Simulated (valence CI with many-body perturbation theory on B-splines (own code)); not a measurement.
# Hyperfine factors and g values of Cf²⁶⁺

Level of theory: valence CI with perturbative core correlation (CI+MBPT): four valence electrons over a frozen Dirac-Fock core [Xe] 4f14, radial functions for each j: 7 s, 7 p, 8 d, 6 f, 4 g, 1 h, with the one-electron correlation potential Σ1 (screened to all orders), the two-electron term Σ2, the three-electron term Σ3, Breit, model QED; selected single and double excitations, second order for the rest, scaled by the run's own slope (own B-spline code, finite nucleus).

No measured spectrum was set against this ion. As an estimate, large intervals hold to a few tenths of a per cent, small ones and those within an open d or f shell to about a per cent. Excitations out of the core, of the other parity, are not computed and may begin above about 93 eV (a cautious bound); beyond it only levels of the ground parity were kept, without lifetimes.

A/g_I is the dipole constant over the nuclear g factor μ/I (μ in nuclear magnetons, uniformly magnetised nucleus), B/Q the quadrupole constant per barn. Both hold the static response of the core; the bare values leave it out. Large factors of s and p1/2 electrons are usually good to 5 to 10 %; those of open d and f shells near neutrality can be off by tens of per cent, and small factors of p3/2, d and f electrons come from cancelling terms and can be off by a factor of two or in sign, in half-filled shells by more. B is blank for J = 1/2, where it vanishes, and for nearly pure S terms. Energies count from the lowest level. Levels with J = 0 are left out.

Levels are named by their leading jj configuration (3d3/2^4 stands for four electrons in 3d with j = 3/2), which in mixed levels can hold well under half, so a name can repeat and another be missing. Letters in brackets count levels of one name in rising energy.

| Level | E (cm⁻¹) | g | A/g_I (MHz) | A/g_I bare | B/Q (MHz/b) | B/Q bare |
| --- | --- | --- | --- | --- | --- | --- |
| (5d3/2^3 5d5/2) J=1 | 112940 | 1.499 | -4480 | -1710 | 3360 | 2970 |
| (5d3/2^3 5d5/2) J=4 | 139340 | 1.069 | 9690 | 10500 | -394 | -861 |
| (5d3/2^3 5d5/2) J=2 | 142390 | 1.214 | 5280 | 6820 | 11600 | 10600 |
| (5d3/2^3 5d5/2) J=3 | 149140 | 1.126 | 8220 | 9360 | 8940 | 7950 |
| (5d3/2^2 5d5/2^2) J=2 [a] | 245590 | 1.283 | 886 | 2340 | 6960 | 6390 |
| (5d3/2^2 5d5/2^2) J=4 [a] | 251760 | 1.151 | 7090 | 8270 | -5670 | -5470 |
| (5d3/2^2 5d5/2^2) J=3 [a] | 253720 | 1.182 | 5360 | 6560 | 1720 | 1520 |
| (5d3/2^2 5d5/2^2) J=5 | 263890 | 1.086 | 8660 | 9440 | 9450 | 8440 |
| (5d3/2^2 5d5/2^2) J=1 | 270860 | 1.079 | 10300 | 11300 | 1680 | 1440 |
| (5d3/2^2 5d5/2^2) J=6 | 271690 | 1.076 | 9300 | 10100 | 11900 | 10600 |
| (5d3/2^2 5d5/2^2) J=3 [b] | 278310 | 1.072 | 10000 | 10900 | 2430 | 2200 |
| (5d3/2^2 5d5/2^2) J=4 [b] | 280810 | 1.036 | 10300 | 10900 | -2470 | -2080 |
| (5d3/2^2 5d5/2^2) J=2 [b] | 282560 | 1.080 | 9080 | 9870 | 5320 | 4810 |
| (5d3/2^2 5d5/2^2) J=2 [c] | 307560 | 0.983 | 12800 | 13300 | -2200 | -2110 |
| (5d3/2^2 5d5/2^2) J=4 [c] | 316340 | 1.190 | 5850 | 7230 | 18800 | 17100 |
| (5d3/2^2 5d5/2^2) J=2 [d] | 339670 | 1.120 | 8530 | 9650 | -6400 | -5670 |
| (5d3/2 5d5/2^3) J=4 [a] | 384450 | 1.170 | 5600 | 6700 | -11500 | -10600 |
| (5d3/2 5d5/2^3) J=3 [a] | 386110 | 1.205 | 3770 | 4930 | 2060 | 2080 |
| (5d3/2 5d5/2^3) J=1 [a] | 395860 | 1.002 | 9250 | 9200 | 4110 | 3570 |
| (5d3/2 5d5/2^3) J=5 | 399860 | 1.143 | 7040 | 8120 | -7400 | -6810 |
| (5d3/2 5d5/2^3) J=6 | 402570 | 1.086 | 8550 | 9310 | 15100 | 13900 |
| (5d3/2 5d5/2^3) J=2 [a] | 414260 | 1.065 | 9860 | 10600 | 8640 | 7590 |
| (5d3/2 5d5/2^3) J=3 [b] | 418750 | 1.091 | 8540 | 9340 | 3220 | 3250 |
| (5d3/2 5d5/2^3) J=1 [b] | 445130 | 1.413 | -931 | 1620 | -7450 | -6640 |
| (5d3/2 5d5/2^3) J=3 [c] | 446210 | 1.062 | 9550 | 10200 | 14800 | 13300 |
| (5d3/2 5d5/2^3) J=4 [b] | 449500 | 1.053 | 9740 | 10300 | 14700 | 13500 |
| (5d3/2 5d5/2^3) J=2 [b] | 455110 | 1.123 | 7830 | 8840 | -19700 | -17800 |
| (5d5/2^4) J=4 | 536420 | 1.168 | 5560 | 6640 | -12600 | -11300 |
| (5d5/2^4) J=2 | 554740 | 1.113 | 6330 | 6950 | 8920 | 7960 |
| (5d3/2^3 6s) J=1 | 1398900 | 0.365 | -154000 | -145000 | -6760 | -6240 |
| (5d3/2^3 6s) J=2 | 1405300 | 1.075 | 189000 | 179000 | -13800 | -12800 |

The calculation behind this took 3.9 min (wall time) on one thread of Intel Xeon at 2.3 GHz. The host was shared, so the time is rough.
